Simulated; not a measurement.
Cf33+, 65 electrons, occupied as [Kr] 4d10 4f14 5s2 5p3 (the NIST ground configuration).

Calculated with a radial shooting solver on a logarithmic mesh with Libxc functionals: Dirac Kohn-Sham, exchange-only PBE, spin-unpolarised, spherical densities, finite nucleus; open shells fill j = l - 1/2 first; Fermi nuclear charge, rms radius 5.84 fm (estimated from 0.836 A^(1/3) + 0.57 fm).

Energy parts (Ry):
part                    energy
total              -65155.4953
kinetic             82968.1814
electron-nucleus  -166101.2234
Hartree             18965.9068
exchange             -988.3600

Orbitals (lengths in bohr, moments of r in powers of bohr; r(max) is where P^2 peaks):
| orbital | occ. | eigenvalue (Ry) | <r> | r(max) |
|---|---|---|---|---|
| 1s1/2 | 2 | -10005.64 | 0.01240 | 0.007213 |
| 2s1/2 | 2 | -1975.408 | 0.05115 | 0.04397 |
| 2p1/2 | 2 | -1914.376 | 0.04099 | 0.03075 |
| 2p3/2 | 4 | -1527.133 | 0.05207 | 0.04049 |
| 3s1/2 | 2 | -562.4062 | 0.1334 | 0.1245 |
| 3p1/2 | 2 | -534.0072 | 0.1248 | 0.1147 |
| 3p3/2 | 4 | -443.0183 | 0.1445 | 0.1338 |
| 3d3/2 | 4 | -398.1799 | 0.1241 | 0.1023 |
| 3d5/2 | 6 | -380.3859 | 0.1298 | 0.1073 |
| 4s1/2 | 2 | -199.7352 | 0.2865 | 0.2752 |
| 4p1/2 | 2 | -186.5416 | 0.2833 | 0.2702 |
| 4p3/2 | 4 | -161.5716 | 0.3199 | 0.3060 |
| 4d3/2 | 4 | -140.6492 | 0.3128 | 0.2921 |
| 4d5/2 | 6 | -136.0968 | 0.3231 | 0.3020 |
| 4f5/2 | 6 | -108.6409 | 0.3034 | 0.2513 |
| 4f7/2 | 8 | -107.3578 | 0.3081 | 0.2555 |
| 5s1/2 | 2 | -94.33513 | 0.5499 | 0.5438 |
| 5p1/2 | 2 | -88.56264 | 0.5591 | 0.5512 |
| 5p3/2 | 1 | -80.56328 | 0.6135 | 0.6097 |

The highest occupied level is 5p3/2 at -1096.1 eV. The electron density at the nucleus is 1.028e+07 e/bohr^3. For comparison, the ionisation energy in NIST's Atomic Spectra Database is 1120 eV (theoretical). In exact Kohn-Sham theory the highest level is minus the ionisation energy, but local and semilocal functionals leave it too shallow, through self-interaction and a potential that decays too fast; potentials with the right tail come closer. The density falls to 0.001 e/bohr^3 at r = 1.31 bohr.

Beside tabulated values, note that spin-unpolarised runs miss the spin-polarisation part of the exchange energy of open shells.

Run time: the calculation behind this took 0.13 s (wall time) on one thread (processor not recorded).
